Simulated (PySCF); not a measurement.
# Computed data sheet: [InMe4]- (`[CH3][In-]([CH3])([CH3])[CH3]`)

[InMe4]-, C4H12In (charge -1).
Cartesian coordinates in Å at the PBE0-D3(BJ)/def2-SVP level; atoms count from 1:
```xyz
17
C4H12In angstrom
In     0.0000   -0.0044    0.0032
C     -0.0004   -0.0241    2.2450
H     -1.0256    0.0686    2.6465
H      0.5906    0.8129    2.6578
H      0.4270   -0.9593    2.6482
C      2.1122    0.0111   -0.7466
H      2.1508   -0.0854   -1.8462
H      2.7046   -0.8196   -0.3230
H      2.6277    0.9510   -0.4794
C     -1.0576    1.8357   -0.7208
H     -0.9671    1.9537   -1.8153
H     -0.6444    2.7475   -0.2544
H     -2.1358    1.8028   -0.4829
C     -1.0576   -1.8262   -0.7641
H     -2.0633   -1.9242   -0.3188
H     -0.5028   -2.7516   -0.5283
H     -1.1867   -1.7890   -1.8607
```

**PBE0-D3(BJ)/def2-SVP geometry optimisation, gas phase, def2 core potentials past Kr (PySCF)**

```yaml
Rotational_constants_A_B_C: 2.240, 2.239, 2.234 GHz
```

**KT2/pcSseg-1 (def2-TZVP on In) ground state and GIAO shieldings (PySCF)**

```yaml
HOMO_energy: -0.75 eV
LUMO_energy: 4.12 eV
HOMO–LUMO_gap: 4.87 eV
13C_chemical_shifts_computed_TMS_as_zero_by_class: -13.9 (C2/C6/C10/C14) ppm
1H_chemical_shifts_computed_TMS_as_zero_by_class: -1.16 (H3/H4/H5/H7/H8/H9/H11/H12/H13/H15/H16/H17) ppm
```

Monoisotopic mass of the ion (most abundant isotopes, electron mass counted): 174.9983 u.

With B = h/(8π²I), that is 505.379 GHz u Å² over I, the principal moments of inertia are 225.6, 225.8 and 226.2 u Å² (most abundant isotopes). The rotational constants are those of a nearly spherical top.

Atoms past krypton carry effective core potentials; spin–orbit coupling is left out. Atoms bound to In lack the heavy atom's spin–orbit term in their shielding, so their NMR values are less reliable. No diffuse functions stand in pcSseg-1 (def2-TZVP on In), which bears on an anion's orbital energies.

Wall times with 17 atoms in the input: KT2/pcSseg-1 In:def2-TZVP NMR shielding, 2.1 min; PBE0-D3(BJ)/def2-SVP geometry optimisation, 3.5 min. They ran on one thread of Intel Xeon at 2.5 GHz. This isn't a like-for-like benchmark. The hosts were shared, so the times are rough.
